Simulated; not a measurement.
Reactions of C₂H₄ClFGeSi, SMILES `F[SiH](Cl)C#[C][GeH3]`.

Calculated with an electronic-structure code (gas phase, PBE0-D4/def2-TZVP geometries, no zero-point term in ΔE). CBS: MP2 limit from def2 TZ/QZ plus the TZ coupled-cluster correction, frozen cores. This one scheme is used for every species. For Ge outer-core shells are correlated without core-valence functions, which leaves a few kJ/mol of doubt a bond. Scalar relativity is left out up to krypton. Each species was taken in one conformer, which may not be the lowest.

Order these by ΔE at CCSD(T)/CBS, lowest first. (Best estimate.)
A. `F[SiH](Cl)C#[C][GeH3]` + `OC(O)O` → `OC(O)[O][GeH3]` + `C#C[SiH](F)Cl`
B. `F[SiH](Cl)C#[C][GeH3]` + NH₃ → `NC#[C][GeH3]` + `F[SiH2]Cl`
C. `F[SiH](Cl)C#[C][GeH3]` + `C=N` → `C=[N][GeH3]` + `C#C[SiH](F)Cl`
D. `F[SiH](Cl)C#[C][GeH3]` + `C[NH][GeH2][Cl]` → `F[SiH](Cl)[NH][GeH2][Cl]` + `CC#[C][GeH3]`
E. `F[SiH](Cl)C#[C][GeH3]` + `CO[SiH2]Cl` → `C[O][GeH3]` + `F[SiH](Cl)C#C[SiH2]Cl`
F. `F[SiH](Cl)C#[C][GeH3]` + `CO[SiH](O)Cl` → `O[Si@@H](Cl)O[Si@H](F)Cl` + `CC#[C][GeH3]`
G. `F[SiH](Cl)C#[C][GeH3]` + `CC#CS` → `CC#C[S][GeH3]` + `C#C[SiH](F)Cl`
H. `F[SiH](Cl)C#[C][GeH3]` + `F[SiH3]` → `F[SiH](F)Cl` + `[SiH3]C#[C][GeH3]`

F (-1.79 eV), D (-1.05 eV), G (-0.32 eV), H (-0.21 eV), A (-0.07 eV), C (+0.23 eV), E (+0.73 eV), B (+1.05 eV).

Largest T1 diagnostic: 0.013, for `C=[N][GeH3]`.

Wall-clock times of runs on species here: PBE0-D4/def2-TZVP vibrational analysis (16 runs), 7.5 s to 2.7 min each. They ran on 2 to 4 threads of various AMD EPYC, Arm Neoverse and Intel Xeon processors (where recorded), plus one NVIDIA H100 GPU for 2 of the runs. Some shared hosts and GPUs; development build.
